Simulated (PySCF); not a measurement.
Electronic absorption of C4H5N2P

Species: C4H5N2P.
SMILES: `C=Cc1[nH]ncp1`

Computed with PySCF 2.14.0, density-fitted response routines, TDDFT wB97X-D/def2-SVPD, vertical, gas phase, core orbitals frozen in the response. One conformer (not necessarily the lowest) at the GFN2-xTB geometry, without solvent, vibrations or thermal averaging. Torsions of this conformer, `[CH2:1]=[CH:2][c:3]1[nH:4][n:5][cH:6][p:7]1`: C1–C2–C3–N4 180°.

**Question.** List the vertical singlet excitations with oscillator strengths and describe the spectrum.

**Answer.** 

```
state  E (eV)  λ (nm)       f  symmetry  main configurations (H = HOMO, L = LUMO)
   S1    4.52   274.0   0.214        A′                                 H→L (97%)
   S2    5.24   236.6  0.0091        A″                               H-2→L (96%)
   S3    5.55   223.5   0.038        A′                  H-1→L (70%), H→L+1 (27%)
   S4    6.17   201.0  0.0007         –     H→L+3 (59%), H→L+2 (15%), H→L+6 (12%)
   S5    6.32   196.1   0.274        A′                  H→L+1 (57%), H-1→L (24%)
   S6    6.35   195.3  0.0000         –                H-2→L+1 (80%), H-3→L (13%)
   S7    6.50   190.7  0.0023        A″                H-3→L (77%), H-2→L+1 (12%)
   S8    6.66   186.2  0.0003         –                  H→L+2 (75%), H→L+3 (14%)
```

Triplets, Tamm–Dancoff:

```
state  E (eV)  λ (nm)  main configurations (H = HOMO, L = LUMO)
   T1    2.87   432.3                                 H→L (94%)
   T2    4.30   288.4      H-1→L (75%), H→L+5 (11%), H-4→L (9%)
   T3    4.77   259.7                               H-2→L (87%)
```

The lowest singlet comes at 274 nm (437 kJ/mol) in the ultraviolet; it is strong; its leading configuration is HOMO→LUMO (97%). The strongest level in the table is S5 at 6.32 eV (196 nm, f = 0.274). Löwdin shares by element: HOMO carbon 34% or more, phosphorus 30%, nitrogen 12% or more (atoms not listed hold the other 24%); LUMO carbon 52% or more, phosphorus 20% (atoms not listed hold the other 28%). Of the 8 states listed, 3 reach f = 0.01 and 2 stay under 0.0005. Orbital energies (eV): HOMO-3 -11.03, HOMO-2 -9.62, HOMO-1 -9.55, HOMO -8.29, LUMO 0.09, LUMO+1 2.02, LUMO+2 2.22. The listed states span 2.14 eV, and the widest gap between neighbours is 0.71 eV (S1 to S2). Symmetry labels in Cs follow from the direction of the transition dipole and are given only for states with f of 0.002 or more. Only the lowest 8 singlets were computed, as vertical energies without vibronic structure.

The TDDFT wB97X-D/def2-SVPD run behind this (12 atoms in its input) took 32 s (wall time) on one thread (processor not recorded).
